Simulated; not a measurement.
Reactions of `NC([SiH3])=CO`.

Calculated with an electronic-structure code (gas phase, PBE0-D4/def2-TZVP geometries, no zero-point term in ΔE). CCSD(T)/CBS adds triple-zeta CCSD(T) − MP2 to the extrapolated MP2 energy (def2 sets, frozen cores). This one scheme is used for every species, atoms too. Double bonds are as drawn, so ΔE can hold a change between cis and trans. DFT in def2-TZVPP. No spin–orbit coupling; open shells (•) take unrestricted orbitals. Spin–orbit coupling would lower the free atoms: a little for C, O, Si. Each species was taken in one conformer, which may not be the lowest.

```tsv
reaction	CCSD(T)/CBS(def2) (kcal/mol)
`N/C([SiH3])=C\O` → `CC(=O)[SiH2]N`	-27.1
`N/C([SiH3])=C\O` → `CN(C)[Si]O`	?
`N/C([SiH3])=C\O` → `N[Si]1(O)CC1`	?
`N/C([SiH3])=C\O` + `C=N` → `C=N/C([SiH3])=C\O` + NH₃	-0.7
`N/C([SiH3])=C\O` → 2 C• + 7 H• + N• + O• + Si•	1051.0
`N/C([SiH3])=C\O` + H₂ → `O/C=C/[SiH3]` + NH₃	-18.6
`N/C([SiH3])=C\O` → `CN[SiH2]C=O`	-9.6
`N/C([SiH3])=C\O` + H₂O → `N/C(O)=C\O` + SiH₄	18.8
`N/C([SiH3])=C\O` + NH₃ → `NC(N)=CO` + SiH₄	?
`N/C([SiH3])=C\O` → `CN1[SiH2]C1O`	16.1
```

Problem. Fill in the missing values. (An estimate is asked.)

Solution. The program gave: `N/C([SiH3])=C\O` → `CN(C)[Si]O`: -40.9 kcal/mol; `N/C([SiH3])=C\O` → `N[Si]1(O)CC1`: -50.9 kcal/mol; `N/C([SiH3])=C\O` + NH₃ → `NC(N)=CO` + SiH₄: +16.7 kcal/mol.

Largest T1 diagnostic: 0.014, for `CC(=O)[SiH2]N`.

Wall times of runs on species here (2 to 13 atoms): PBE0-D4/def2-TZVPP single point (15 runs), 0.05 to 4.2 s each; CCSD(T)/def2-TZVPP single point (15 runs), 0.1 s to 7.5 min each. They ran on 2 to 4 threads of various AMD EPYC, Arm Neoverse and Intel Xeon processors (where recorded). Some hosts were shared, and the program was a development build.
